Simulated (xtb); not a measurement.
xtb input (GFN1-xTB):

```bash
xtb mol.xyz --gfn 1 --sp --chrg 0 --uhf 0
```
mol.xyz:
```
1

Pd     0.00000000     0.00000000     0.00000000
```

Output:

```
-----------------------------------------------------------
     |                   =====================                   |
     |                           x T B                           |
     |                   =====================                   |
     |                         S. Grimme                         |
     |          Mulliken Center for Theoretical Chemistry        |
     |                    University of Bonn                     |
      -----------------------------------------------------------

   xtb is free software: you can redistribute it and/or modify it under
   the terms of the GNU Lesser General Public License as published by
   the Free Software Foundation, either version 3 of the License, or
   (at your option) any later version.

   xtb is distributed in the hope that it will be useful,
   but WITHOUT ANY WARRANTY; without even the implied warranty of
   MERCHANTABILITY or FITNESS FOR A PARTICULAR PURPOSE.  See the
   GNU Lesser General Public License for more details.

   Cite this work as:
   * C. Bannwarth, E. Caldeweyher, S. Ehlert, A. Hansen, P. Pracht,
     J. Seibert, S. Spicher, S. Grimme, WIREs Comput. Mol. Sci., 2020, 11,
     e01493. DOI: 10.1002/wcms.1493

   for GFN2-xTB:
   * C. Bannwarth, S. Ehlert and S. Grimme., J. Chem. Theory Comput., 2019,
     15, 1652-1671. DOI: 10.1021/acs.jctc.8b01176
   for GFN1-xTB:
   * S. Grimme, C. Bannwarth, P. Shushkov, J. Chem. Theory Comput., 2017,
     13, 1989-2009. DOI: 10.1021/acs.jctc.7b00118
   for GFN0-xTB:
   * P. Pracht, E. Caldeweyher, S. Ehlert, S. Grimme, ChemRxiv, 2019, preprint.
     DOI: 10.26434/chemrxiv.8326202.v1
   for GFN-FF:
   * S. Spicher and S. Grimme, Angew. Chem. Int. Ed., 2020, 59, 15665-15673.
     DOI: 10.1002/anie.202004239

   for ALPB and GBSA implicit solvation:
   * S. Ehlert, M. Stahn, S. Spicher, S. Grimme, J. Chem. Theory Comput.,
     2021, 17, 4250-4261. DOI: 10.1021/acs.jctc.1c00471

   for ddCOSMO and CPCM-X implicit solvation:
   * M. Stahn, S. Ehlert, S. Grimme, J. Phys. Chem. A,
     2023, XX, XXXX-XXXX. DOI: 10.1021/acs.jpca.3c04382

   for DFT-D4:
   * E. Caldeweyher, C. Bannwarth and S. Grimme, J. Chem. Phys., 2017,
     147, 034112. DOI: 10.1063/1.4993215
   * E. Caldeweyher, S. Ehlert, A. Hansen, H. Neugebauer, S. Spicher,
     C. Bannwarth and S. Grimme, J. Chem. Phys., 2019, 150, 154122.
     DOI: 10.1063/1.5090222
   * E. Caldeweyher, J.-M. Mewes, S. Ehlert and S. Grimme, Phys. Chem. Chem. Phys.
     2020, 22, 8499-8512. DOI: 10.1039/D0CP00502A

   for sTDA-xTB:
   * S. Grimme and C. Bannwarth, J. Chem. Phys., 2016, 145, 054103.
     DOI: 10.1063/1.4959605

   in the mass-spec context:
   * V. Asgeirsson, C. Bauer and S. Grimme, Chem. Sci., 2017, 8, 4879.
[...]
  35     -4.4068901  0.000000E+00  0.138E-02    5.66       5.7  T
  36     -4.4068901  0.000000E+00  0.110E-02    5.66       5.7  T
  37     -4.4068901  0.000000E+00  0.883E-03    5.66       5.7  T
  38     -4.4068901  0.000000E+00  0.707E-03    5.66       5.7  T
  39     -4.4068901  0.000000E+00  0.565E-03    5.66       5.7  T
  40     -4.4068901  0.000000E+00  0.452E-03    5.66       5.7  T
  41     -4.4068901  0.000000E+00  0.362E-03    5.66       5.7  T
  42     -4.4068901  0.000000E+00  0.289E-03    5.66       5.7  T
  43     -4.4068901  0.000000E+00  0.232E-03    5.66       5.7  T
  44     -4.4068901  0.000000E+00  0.185E-03    5.66       5.7  T
  45     -4.4068901  0.000000E+00  0.148E-03    5.66       5.7  T
  46     -4.4068901  0.000000E+00  0.119E-03    5.66       5.7  T
  47     -4.4068901  0.000000E+00  0.949E-04    5.66       5.7  T
  48     -4.4068901  0.000000E+00  0.759E-04    5.66       5.7  T
  49     -4.4068901  0.000000E+00  0.607E-04    5.66       5.7  T
  50     -4.4068901  0.000000E+00  0.486E-04    5.66       5.7  T
  51     -4.4068901  0.000000E+00  0.389E-04    5.66       5.7  T
  52     -4.4068901  0.000000E+00  0.311E-04    5.66       5.7  T
  53     -4.4068901  0.000000E+00  0.249E-04    5.66       5.7  T
  54     -4.4068901  0.000000E+00  0.199E-04    5.66       5.7  T
  55     -4.4068901  0.000000E+00  0.159E-04    5.66       5.7  T

   *** convergence criteria satisfied after 55 iterations ***

         #    Occupation            Energy/Eh            Energy/eV
      -------------------------------------------------------------
         1        2.0000           -0.3405648              -9.2672
         2        2.0000           -0.3405648              -9.2672
         3        2.0000           -0.3405648              -9.2672
         4        2.0000           -0.3405648              -9.2672
         5        2.0000           -0.3405648              -9.2672 (HOMO)
         6                         -0.1326836              -3.6105 (LUMO)
         7                         -0.0386662              -1.0522
         8                         -0.0386662              -1.0522
         9                         -0.0386662              -1.0522
      -------------------------------------------------------------
                  HL-Gap            0.2078812 Eh            5.6567 eV
             Fermi-level           -0.2366242 Eh           -6.4389 eV

 SCC (total)                   0 d,  0 h,  0 min,  0.003 sec
 SCC setup                      ...        0 min,  0.000 sec (  2.747%)
 Dispersion                     ...        0 min,  0.001 sec ( 43.588%)
 classical contributions        ...        0 min,  0.000 sec (  0.161%)
 integral evaluation            ...        0 min,  0.000 sec ( 11.265%)
 iterations                     ...        0 min,  0.001 sec ( 39.288%)
 molecular gradient             ...        0 min,  0.000 sec (  0.587%)
 printout                       ...        0 min,  0.000 sec (  2.059%)
Note: The following floating-point exceptions are signalling: IEEE_DENORMAL
normal termination of xtb

         :::::::::::::::::::::::::::::::::::::::::::::::::::::
         ::                     SUMMARY                     ::
         :::::::::::::::::::::::::::::::::::::::::::::::::::::
         :: total energy              -4.406890147356 Eh    ::
         :: gradient norm              0.000000000000 Eh/a0 ::
         :: HOMO-LUMO gap              5.656735491510 eV    ::
         ::.................................................::
         :: SCC energy                -4.406890147356 Eh    ::
         :: -> electrostatic           0.024940859350 Eh    ::
         :: repulsion energy           0.000000000000 Eh    ::
         :: dispersion energy          0.000000000000 Eh    ::
         :: halogen bond corr.         0.000000000000 Eh    ::
         :: add. restraining           0.000000000000 Eh    ::
         :: total charge               0.000000000000 e     ::
         :::::::::::::::::::::::::::::::::::::::::::::::::::::

           -------------------------------------------------
          |                Property Printout                |
           -------------------------------------------------

    * Orbital Energies and Occupations

         #    Occupation            Energy/Eh            Energy/eV
      -------------------------------------------------------------
         1        2.0000           -0.3405648              -9.2672
         2        2.0000           -0.3405648              -9.2672
         3        2.0000           -0.3405648              -9.2672
         4        2.0000           -0.3405648              -9.2672
         5        2.0000           -0.3405648              -9.2672 (HOMO)
         6                         -0.1326836              -3.6105 (LUMO)
         7                         -0.0386662              -1.0522
         8                         -0.0386662              -1.0522
         9                         -0.0386662              -1.0522
      -------------------------------------------------------------
                  HL-Gap            0.2078812 Eh            5.6567 eV
             Fermi-level           -0.2366242 Eh           -6.4389 eV

  Mulliken/CM5 charges         n(s)   n(p)   n(d)
     1Pd    0.00000  0.00000   0.000  0.000 10.000

Wiberg/Mayer (AO) data.
largest (>0.10) Wiberg bond orders for each atom

 ---------------------------------------------------------------------------
     #   Z sym  total        # sym  WBO       # sym  WBO       # sym  WBO
 ---------------------------------------------------------------------------
     1  46 Pd   0.000
 ---------------------------------------------------------------------------

 dipole moment from electron density (au)
     X       Y       Z
   0.0000   0.0000   0.0000  total (Debye):    0.000

           -------------------------------------------------
          | TOTAL ENERGY               -4.406890147356 Eh   |
          | GRADIENT NORM               0.000000000000 Eh/α |
          | HOMO-LUMO GAP               5.656735491510 eV   |
           -------------------------------------------------

------------------------------------------------------------------------
------------------------------------------------------------------------
 total:
 SCF:
```
